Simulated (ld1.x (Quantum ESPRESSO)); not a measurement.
**Scattering properties, TM semilocal potential for curium**

Cm, norm-conserving Troullier–Martins (semilocal form), made with ld1.x (Quantum ESPRESSO) 7.5 (LDA (PZ), scalar-relativistic). Core [Xe] 4f14 5d10, reference 5f7 6s2 6p6 6d1.5 7s1.5 7p0. Waves: 6s (bound): rc 1.55 bohr; 6d (bound): rc 2.90 bohr; 5f (bound): rc 1.25 bohr; 6p (bound): rc 2.70 bohr. Local part: the p channel. Core correction: Bessel-smoothed model core inside 1.10 bohr.

Occupied shells without a wave of their own: 7s. They enter only through the test configuration that unscreens the potential, and ld1.x also counts them in the model core charge.

The phase is arctan(r·u′/u) with u = r·R(r), unwrapped; energies in Ry, scanned from -6 to 5 Ry. A pole is an energy at which the radial function vanishes at the test radius. The pseudo phase is shifted by a multiple of π to meet the all-electron one at the reference energy, and phase errors are pseudo minus all-electron; the curves can meet again beyond the range given. Levels narrower than the energy grid can be missing from the lists of poles.

```csv
channel,radius (bohr),reference energy (Ry),"poles, all-electron","poles, pseudo",unbroken range about the reference energy with phases within 0.05 rad,phase error 1 Ry above the reference energy (rad)
s,3.13,-4.11,"-4.08, 1.72","-4.08, 1.60",below -0.5,-0.000
p,3.13,-1.89,"-1.76, 3.42","-1.76, 2.61",below -0.1,-0.010
d,3.13,-0.15,0.65,0.64,below 2.1,-0.004
f,3.13,-0.48,"-0.43, 3.45","-0.43, 3.46",the whole range,+0.000
```

ld1.x takes every shell without a wave as core, so the model core holds the 7s electrons as well and exchange and correlation see them twice. This cancels in the reference configuration, but the file is broken for other ones, and its errors say nothing about a proper core correction.

Phases in the p channel:

```
E (Ry)  all-electron  pseudo
 -6.00         1.432   1.431
 -5.74         1.428   1.428
 -5.48         1.424   1.424
 -5.22         1.419   1.419
 -4.96         1.415   1.414
 -4.70         1.409   1.409
 -4.44         1.403   1.403
 -4.18         1.396   1.396
 -3.92         1.388   1.388
 -3.66         1.379   1.378
 -3.40         1.367   1.366
 -3.14         1.352   1.351
 -2.88         1.331   1.330
 -2.62         1.299   1.297
 -2.36         1.232   1.229
 -2.10         0.915   0.908
 -1.84        -1.455  -1.456
 -1.58        -1.680  -1.683
 -1.32        -1.748  -1.753
 -1.06        -1.794  -1.801
 -0.80        -1.836  -1.848
 -0.54        -1.885  -1.904
 -0.28        -1.947  -1.982
 -0.02        -2.038  -2.106
  0.24        -2.186  -2.340
  0.50        -2.463  -2.848
  0.76        -3.008  -3.644
  1.02        -3.699  -4.150
  1.28        -4.126  -4.382
  1.54        -4.341  -4.506
  1.80        -4.461  -4.582
  2.06        -4.537  -4.635
  2.32        -4.589  -4.676
  2.58        -4.628  -4.709
  2.84        -4.659  -4.739
  3.10        -4.685  -4.767
  3.36        -4.708  -4.795
  3.62        -4.728  -4.826
  3.88        -4.747  -4.862
  4.14        -4.766  -4.908
  4.40        -4.785  -4.973
  4.66        -4.805  -5.080
  4.92        -4.828  -5.290
```

Run time: the run behind this took 3.6 s of wall time on one thread (processor not recorded).
